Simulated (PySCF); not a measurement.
F$_{2}$Si, charge -1, doublet, geometry from GFN2-xTB (a state made from the parent by changing its charge; the spin is typed, not shown lowest); B3LYP/6-31G, IEF-PCM(chloroform) (PySCF).

PySCF was given this input:
```python
from pyscf import gto, scf, dft, solvent

mol = gto.M(
    atom='''
Si   -0.02957237   -0.01665973    0.71688715
F     1.17836445   -0.74777119   -0.52759746
F    -1.13236299    0.77368633   -0.58756033
''',
    basis='6-31g',
    charge=-1,
    spin=1,
    verbose=4,
)

mf = dft.UKS(mol)
mf.xc = 'b3lyp'
mf = mf.PCM()
mf.with_solvent.method = 'IEF-PCM'
mf.with_solvent.eps = 4.7113
mf.with_solvent.vdw_scale = 1.1
mf.kernel()
```

It wrote (shortened):

```
PySCF version 2.14.0

[INPUT] verbose = 4
[INPUT] num. atoms = 3
[INPUT] num. electrons = 33
[INPUT] charge = -1
[INPUT] spin (= nelec alpha-beta = 2S) = 1
[INPUT] symmetry False subgroup None
[INPUT] Mole.unit = angstrom
[INPUT] Symbol           X                Y                Z      unit          X                Y                Z       unit  Magmom
[INPUT]  1 Si    -0.029572370000  -0.016659730000   0.716887150000 AA   -0.055883680154  -0.031482327009   1.354720375720 Bohr   0.0
[INPUT]  2 F      1.178364450000  -0.747771190000  -0.527597460000 AA    2.226786085424  -1.413082752940  -0.997014703416 Bohr   0.0
[INPUT]  3 F     -1.132362990000   0.773686330000  -0.587560330000 AA   -2.139855924694   1.462055270020  -1.110328105359 Bohr   0.0

nuclear repulsion = 86.3416442884708
number of shells = 17
number of NR pGTOs = 90
number of NR cGTOs = 31
basis = 6-31g
ecp = {}

******** <class 'pyscf.solvent._attach_solvent.PCMUKS'> ********
method = PCMUKS
initial guess = minao
damping factor = 0
level_shift factor = 0
DIIS = <class 'pyscf.scf.diis.CDIIS'>
diis_start_cycle = 1
diis_space = 8
diis_damp = 0
SCF conv_tol = 1e-09
SCF conv_tol_grad = None
SCF max_cycles = 50
direct_scf = True
direct_scf_tol = 1e-13
number electrons alpha = 17  beta = 16
XC library pyscf.dft.libxc version 7.1.2
    S. Lehtola, C. Steigemann, M. J. T. Oliveira, and M. A. L. Marques,  SoftwareX 7, 1–5 (2018)
XC functionals = b3lyp
    P. J. Stephens, F. J. Devlin, C. F. Chabalowski, and M. J. Frisch,  J. Phys. Chem. 98, 11623 (1994)
radial grids:
    Treutler-Ahlrichs [JCP 102, 346 (1995); DOI:10.1063/1.469408] (M4) radial grids

becke partition: Becke, JCP 88, 2547 (1988); DOI:10.1063/1.454033
pruning grids: <function nwchem_prune>
grids dens level: 3
symmetrized grids: False
atomic radii adjust function: <function treutler_atomic_radii_adjust>
small_rho_cutoff = 0
******** <class 'pyscf.solvent.pcm.PCM'> (In testing) ********

WARN: PCM is an experimental feature. It is still in testing.
Features and APIs may be changed in the future.

lebedev_order = 29 (302 grids per sphere)
eps = 4.7113
frozen = False
Set gradient conv threshold to 3.16228e-05
tot grids = 47704
PCM E_diel = -0.00030452166644874
Solvent Energy = -0.00030452166644874
init E= -488.964308165193

PCM E_diel = -0.0914150075136092
Solvent Energy = -0.0914150075136092
cycle= 1 E= -489.098302860076  delta_E= -0.134  |g|= 0.704  |ddm|= 1.07
PCM E_diel = -0.0870424089431111
Solvent Energy = -0.0870424089431111
cycle= 2 E= -488.589568674145  delta_E= 0.509  |g|= 1.38  |ddm|=  1.3
PCM E_diel = -0.0809507586324057
Solvent Energy = -0.0809507586324057
cycle= 3 E= -489.268314388703  delta_E= -0.679  |g|= 0.0393  |ddm|= 0.919
PCM E_diel = -0.0803111299424703
Solvent Energy = -0.0803111299424703
cycle= 4 E= -489.269456545829  delta_E= -0.00114  |g|= 0.0132  |ddm|= 0.105
PCM E_diel = -0.080369639245632
Solvent Energy = -0.080369639245632
cycle= 5 E= -489.269585688602  delta_E= -0.000129  |g|= 0.00104  |ddm|= 0.0275
PCM E_diel = -0.0803807961345173
Solvent Energy = -0.0803807961345173
cycle= 6 E= -489.269586624844  delta_E= -9.36e-07  |g|= 0.000369  |ddm|= 0.00232
PCM E_diel = -0.0803801424954752
Solvent Energy = -0.0803801424954752
cycle= 7 E= -489.269586666627  delta_E= -4.18e-08  |g|= 0.000277  |ddm|= 0.000478
PCM E_diel = -0.08037958299184
Solvent Energy = -0.08037958299184
cycle= 8 E= -489.269586696947  delta_E= -3.03e-08  |g|= 2.09e-05  |ddm|= 0.000267
PCM E_diel = -0.0803796767912161
Solvent Energy = -0.0803796767912161
cycle= 9 E= -489.269586697326  delta_E= -3.79e-10  |g|= 1.43e-06  |ddm|= 5.32e-05
PCM E_diel = -0.080379668272
Solvent Energy = -0.080379668272
Extra cycle  E= -489.269586697329  delta_E= -3.07e-12  |g|= 4.85e-07  |ddm|= 2.65e-06
converged SCF energy = -489.269586697329  <S^2> = 0.75124969  2S+1 = 2.0012493
```
